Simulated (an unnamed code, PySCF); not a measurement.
Gas-phase reaction (SMILES): C[Si](Cl)(Cl)Cl [trichloro(methyl)silane] + Cl (HCl) → Cl[Si](Cl)(Cl)Cl + C (CH4); hydrogen chloride cleaves one Si-C bond, a model of a ligand-exchange step.

Structures are relaxed separately at B3LYP-D3(BJ)/def2-TZVP in the unnamed code. Valence correlation only, unless marked. Spin-orbit coupling is left out. Non-relativistic. Basis-set limits of correlation are two-point, X^-3; Hartree-Fock from the larger set. [CCSD(T)-MP2]/basis is that difference in the basis named. Thermal terms are rigid-rotor harmonic-oscillator values from B3LYP-D3(BJ) frequencies (unnamed code or PySCF) at 298.15 K and 1 atm. 1 Eh = 627.5095 kcal/mol.

```csv
species,"E, RI-MP2/CBS(cc-pV(T+d)Z,cc-pV(Q+d)Z)+[CCSD(T)-MP2]/cc-pV(T+d)Z (unnamed code) (Eh)","E, wB97M-V/def2-TZVPD (unnamed code) (Eh)",H - E (Eh),G - E (Eh)
C[Si](Cl)(Cl)Cl,-1708.43868,-1710.14946,0.05054,0.01081
Cl (HCl),-460.37804,-460.79070,0.01000,-0.01120
Cl[Si](Cl)(Cl)Cl,-2128.38492,-2130.47825,0.01467,-0.02308
C (CH4),-40.46125,-40.49098,0.04840,0.02728
```

**Question.** Work out ΔE and ΔH, ΔG, ΔS and the equilibrium constant at 298.15 K at the first level, then ΔH at the second.

**Answer.** 
1. ΔE = [(-2128.38492) + (-40.46125)] - [(-1708.43868) + (-460.37804)] = -0.02945 Eh = -18.5 kcal/mol at RI-MP2/CBS(cc-pV(T+d)Z,cc-pV(Q+d)Z)+[CCSD(T)-MP2]/cc-pV(T+d)Z.
2. The terms H - E add up to 0.00253 Eh, so ΔH = (-0.02945 + (0.00253))×627.5095 = -16.9 kcal/mol.
3. The terms G - E add up to 0.00459 Eh, so ΔG = -15.6 kcal/mol, and ΔS = (0.00253 - (0.00459))×627509.5/298.15 = -4.3 cal/(mol K).
4. log10 K = -ΔG/(RT ln 10) = 11.4, with RT ln 10 = 1.3642 kcal/mol.
5. At wB97M-V/def2-TZVPD the same steps give ΔE = -18.2 and ΔH = -16.7 kcal/mol, a shift of +0.2 from the first level.
